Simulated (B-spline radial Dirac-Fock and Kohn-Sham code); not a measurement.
**Auger decay of the 4d3/2 hole in Cm⁵⁺**

System: the Cm⁵⁺ ion in the configuration 1s2 2s2 2p6 3s2 3p6 3d10 4s2 4p6 4d10 4f14 5s2 5p6 5d10 5f5 6s2 6p6, inside a Watson sphere of charge -5 and radius 2.7 Å (a model of the Madelung potential; inside it an electron's potential energy is raised by 26.7 eV).

Input of the calculation (task.json; shells as n, l, electrons):

```json
{"items": [{
  "Z": 96,
  "q": 5,
  "cfg": [[1, 0, 2], [2, 0, 2], [2, 1, 6], [3, 0, 2], [3, 1, 6], [3, 2, 10], [4, 0, 2], [4, 1, 6], [4, 2, 10], [4, 3, 14], [5, 0, 2], [5, 1, 6], [5, 2, 10], [5, 3, 5], [6, 0, 2], [6, 1, 6]],
  "A": 247,
  "rrms": 5.8153,
  "watson": [-5, 2.7],
  "do": ["binding", "quiet", "decay"],
  "holes": ["K", "L1", "L2", "L3", "M1", "M2", "M3", "M4", "M5", "N1", "N2", "N3", "N4", "N5", "N6", "N7"]
}]}
```

Launch: `python xray_run.py task.json out`

The computed values come from a B-spline atomic structure program: independent-particle rates on relativistic LDA orbitals of the hole state (multipoles up to L = 3, Coulomb Auger matrix elements, transition energies from Dirac-Fock). Kinetic energies are configuration averages from the vacuum level; the two-hole energies are estimated from single-hole states.

```
transition  kinetic energy (eV)  width (meV)  share (%)
   N4-N6O2                47.33          757       12.9
   N4-N6O3                122.2          874       14.9
   N4-N6O4                238.1          868       14.8
   N4-N6O5                249.4          911       15.5
   N4-N7O4                251.8          920       15.7
   N4-N6P1                323.9          177        3.0
   N4-N6P2                351.2          141        2.4
   N4-N6P3                367.1          152        2.6
   N4-O3O4                488.6          121        2.1
   N4-O4O5                614.2          156        2.7
```

Coster-Kronig rates are the weakest part of this model and often come out 1.5 to 2.5 times too large. The listed channels hold 87 % of the non-radiative rate. Summed by principal shells, of 5.87 eV in all: NNO 78.6 %, NOO 11.7 %, NNP 8.5 %, NOP 1.1 %.
